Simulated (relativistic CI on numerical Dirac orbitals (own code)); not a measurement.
# Line list: Electric-dipole lines, No CI

Computed by Dirac-Coulomb-Breit CI, separate exchange-only KLI orbitals for each configuration, QED by a radiative potential, unscaled Slater integrals (own radial code, finite nucleus).

Configurations in the expansion: 1s², 1s2s, 1s2p, 1s3s, 1s3p, 1s3d, 1s4s, 1s4p, 1s4d, 1s4f, 1s5s, 1s5p, 1s5d, 1s5f, 1s5g, 1s6s, 1s6p, 1s6d, 2s². Levels of other configurations are missing.

| λ vac (nm) | Lower | Upper | A (s⁻¹) | gf | Branching (%) |
| --- | --- | --- | --- | --- | --- |
| 0.00953 | 1s² ¹S0 [1] | 1s2p ¹P°1 [7] | 7.32e+16 | 2.99e-01 | 99.6 |
| 0.01010 | 1s² ¹S0 [1] | 1s2p ³P°1 [3] | 4.64e+16 | 2.13e-01 | 100.0 |
| 0.03618 | 1s2p ³P°1 [3] | 1s4d ³D2 [23] | 2.64e+15 | 2.59e-01 | 68.6 |
| 0.04543 | 1s2s ³S1 [2] | 1s3p ³P°2 [12] | 1.46e+15 | 2.25e-01 | 85.0 |
| 0.04565 | 1s2p ³P°1 [3] | 1s3d ³D2 [13] | 6.98e+15 | 1.09e+00 | 81.1 |
| 0.04569 | 1s2p ³P°2 [6] | 1s4d ³D3 [27] | 2.15e+15 | 4.72e-01 | 74.0 |
| 0.04593 | 1s2p ³P°0 [4] | 1s3d ³D1 [14] | 4.64e+15 | 4.40e-01 | 56.6 |
| 0.04940 | 1s2s ³S1 [2] | 1s3p ³P°1 [9] | 2.52e+15 | 2.76e-01 | 18.7 |
| 0.06099 | 1s2p ³P°2 [6] | 1s3d ³D3 [16] | 6.57e+15 | 2.57e+00 | 98.2 |
| 0.06119 | 1s2p ¹P°1 [7] | 1s3d ¹D2 [17] | 5.90e+15 | 1.65e+00 | 83.0 |
| 0.11787 | 1s3p ³P°2 [12] | 1s5d ³D3 [41] | 3.62e+14 | 5.27e-01 | 23.8 |
| 0.11793 | 1s3d ³D2 [13] | 1s5f ³F°3 [40] | 4.94e+14 | 7.21e-01 | 58.7 |
| 0.12337 | 1s3d ³D3 [16] | 1s5f ³F°4 [45] | 4.74e+14 | 9.74e-01 | 60.5 |
| 0.12344 | 1s3d ¹D2 [17] | 1s5f ¹F°3 [47] | 4.51e+14 | 7.22e-01 | 57.6 |
| 0.13324 | 1s3p ³P°1 [9] | 1s4d ³D2 [23] | 4.90e+14 | 6.51e-01 | 12.7 |
| 0.16567 | 1s2s ³S1 [2] | 1s2p ³P°2 [6] | 2.98e+14 | 6.13e-01 | 37.5 |
| 0.16909 | 1s3p ³P°2 [12] | 1s4d ³D3 [27] | 7.16e+14 | 2.15e+00 | 24.6 |
| 0.16923 | 1s3d ³D2 [13] | 1s4f ³F°3 [26] | 1.43e+15 | 4.30e+00 | 89.6 |
| 0.16944 | 1s3d ³D1 [14] | 1s4f ³F°2 [28] | 1.29e+15 | 2.77e+00 | 80.6 |
| 0.16955 | 1s3p ¹P°1 [15] | 1s4d ¹D2 [29] | 6.46e+14 | 1.39e+00 | 20.5 |
| 0.17934 | 1s3d ³D3 [16] | 1s4f ³F°4 [30] | 1.43e+15 | 6.18e+00 | 95.6 |
| 0.17948 | 1s3d ¹D2 [17] | 1s4f ¹F°3 [31] | 1.36e+15 | 4.58e+00 | 91.0 |
| 0.20035 | 1s3p ³P°2 [12] | 1s4s ³S1 [18] | 3.21e+14 | 5.80e-01 | 26.5 |
| 0.36364 | 1s4p ³P°2 [22] | 1s5d ³D3 [41] | 1.45e+14 | 2.02e+00 | 9.6 |
| 0.36395 | 1s4d ³D2 [23] | 1s5f ³F°3 [40] | 2.55e+14 | 3.55e+00 | 30.3 |
| 0.36436 | 1s4d ³D1 [24] | 1s5f ³F°2 [42] | 2.30e+14 | 2.29e+00 | 27.3 |
| 0.36453 | 1s4p ¹P°1 [25] | 1s5d ¹D2 [43] | 1.31e+14 | 1.31e+00 | 7.9 |
| 0.38272 | 1s4f ³F°3 [26] | 1s5g ³G4 [44] | 4.39e+14 | 8.68e+00 | 93.8 |
| 0.38273 | 1s4d ³D3 [27] | 1s5f ³F°4 [45] | 2.69e+14 | 5.31e+00 | 34.3 |
| 0.38288 | 1s4f ³F°2 [28] | 1s5g ³G3 [46] | 4.18e+14 | 6.43e+00 | 89.3 |
| 0.38299 | 1s4d ¹D2 [29] | 1s5f ¹F°3 [47] | 2.56e+14 | 3.94e+00 | 32.7 |
| 0.39142 | 1s4f ³F°4 [30] | 1s5g ³G5 [48] | 4.42e+14 | 1.12e+01 | 97.2 |
| 0.39154 | 1s4f ¹F°3 [31] | 1s5g ¹G4 [49] | 4.29e+14 | 8.88e+00 | 94.5 |
| 0.43788 | 1s4p ³P°2 [22] | 1s5s ³S1 [32] | 1.05e+14 | 9.06e-01 | 14.5 |
| 0.55756 | 1s3s ³S1 [8] | 1s3p ³P°2 [12] | 4.88e+13 | 1.14e+00 | 2.8 |
| 0.56375 | 1s3p ³P°1 [9] | 1s3d ³D2 [13] | 3.27e+13 | 7.80e-01 | 0.4 |
| 0.67014 | 1s5p ³P°2 [36] | 1s6d ³D3 [58] | 4.24e+13 | 2.00e+00 | 4.8 |
| 0.67166 | 1s5p ¹P°1 [39] | 1s6d ¹D2 [59] | 3.85e+13 | 1.30e+00 | 3.9 |
| 0.81602 | 1s5p ³P°2 [36] | 1s6s ³S1 [50] | 4.13e+13 | 1.24e+00 | 9.2 |
| 1.3460 | 1s4s ³S1 [18] | 1s4p ³P°2 [22] | 1.19e+13 | 1.62e+00 | 1.1 |
| 1.3587 | 1s4p ³P°1 [19] | 1s4d ³D2 [23] | 1.00e+13 | 1.39e+00 | 0.3 |
| 2.6743 | 1s5s ³S1 [32] | 1s5p ³P°2 [36] | 3.87e+12 | 2.08e+00 | 0.6 |
| 2.6975 | 1s5p ³P°1 [33] | 1s5d ³D2 [37] | 3.52e+12 | 1.92e+00 | 0.2 |
| 4.6856 | 1s6s ³S1 [50] | 1s6p ³P°2 [54] | 1.53e+12 | 2.53e+00 | 0.4 |
| 4.7244 | 1s6p ³P°1 [51] | 1s6d ³D2 [55] | 1.44e+12 | 2.41e+00 | 0.1 |

Terms are leading LS components. Brackets give the number of a level in order of energy, since labels repeat. The list gives strong lines, with weight on those to low levels, without lines whose two gauges differ by over a factor of 2.5, among the lowest 59 of 60 levels, so that lines to higher ones, which can be the strongest, are missing. Levels whose partners in the same complex of configurations lie outside the list can be far off, and so can their lines. Rates are taken at the computed energies, electric ones in the length gauge.

At this charge energies of transitions that change n are usually good to better than 1 %, and those within a shell (Δn = 0) to a few per cent.

LS names give the leading component of a level, which can be under half, so a name can repeat, a term be missing and a line seem to break the LS rules.

Run time: a run of the calculation behind this took 1.5 s of wall time on one thread (processor not recorded).
